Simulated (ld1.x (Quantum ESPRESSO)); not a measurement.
Pseudopotential generation for Er (Z = 68): TM, PBE, scalar-relativistic.

Input for ld1.x (Quantum ESPRESSO) 7.5:

```
&input
   title='Er', zed=68., rel=1, dft='PBE', iswitch=3,
   config='[Xe] 4f12 5d0 6s2 6p0',
   nld=4, rlderiv=2.70, eminld=-6.0, emaxld=5.0, deld=0.02
 /
 &inputp
   pseudotype=2, tm=.true., lloc=-1, rcloc=1.25,
   nlcc=.true.,
   file_pseudopw='Er.UPF', file_wfcaegen='ae.wfc', file_wfcncgen='nc.wfc', file_beta='beta', file_chi='chi'
 /
4
5S  1  0   2.00   0.00  1.10  1.10  0.0
5P  2  1   6.00   0.00  1.60  1.60  0.0
5D  3  2   0.00   0.00  2.50  2.50  0.0
4F  4  3  12.00   0.00  1.35  1.35  0.0
 &test
   configts(1)='4f12 5s2 5p6 5d0 6s2 6p0'
 /
```

Command:

```bash
ld1.x < Er.in > Er.out
```

Resulting log (shortened: banner, matrices, multipoles, cross overlaps and the repeated all-electron block are left out):

```
[... start of the log left out ...]
      Integrated core pseudo-charge :  19.90

      Wfc   5S  rcut= 1.111  Using Troullier-Martins method

      Wfc   5P  rcut= 1.617  Using Troullier-Martins method

      Wfc   5D  rcut= 2.473  Using Troullier-Martins method

      Wfc   4F  rcut= 1.357  Using Troullier-Martins method

       Warning: n=2, l=0 expected 1 nodes, found 2
       Setting wfc to zero for this iteration
       (This warning will only be printed once per wavefunction)

     ------------------- End of pseudopotential generation -------------------

     Computing logarithmic derivative in   2.71628

       Warning: n=1, l=0 expected 0 nodes, found 1
       Setting wfc to zero for this iteration
       (This warning will only be printed once per wavefunction)

       Warning: n=4, l=3 expected 0 nodes, found 1
       Setting wfc to zero for this iteration
       (This warning will only be printed once per wavefunction)

       Warning: n=2, l=1 expected 0 nodes, found 1
       Setting wfc to zero for this iteration
       (This warning will only be printed once per wavefunction)

 %%%%%%%%%%%%%%%%%%%%%%%%%%%%%%%%%%%%%%%%%%%%%%%%%%%%%%%%%%%%%%%%%%%%%%%%%%%%%%
     Error in routine run_pseudo (1):
     Errors in PS-KS equation
 %%%%%%%%%%%%%%%%%%%%%%%%%%%%%%%%%%%%%%%%%%%%%%%%%%%%%%%%%%%%%%%%%%%%%%%%%%%%%%

     stopping ...
```

The run stopped because the pseudo-atom solver did not find the valence states with the expected number of nodes, which is the usual sign of a ghost state.

The run took about 0.68 s on one core of a shared server CPU.
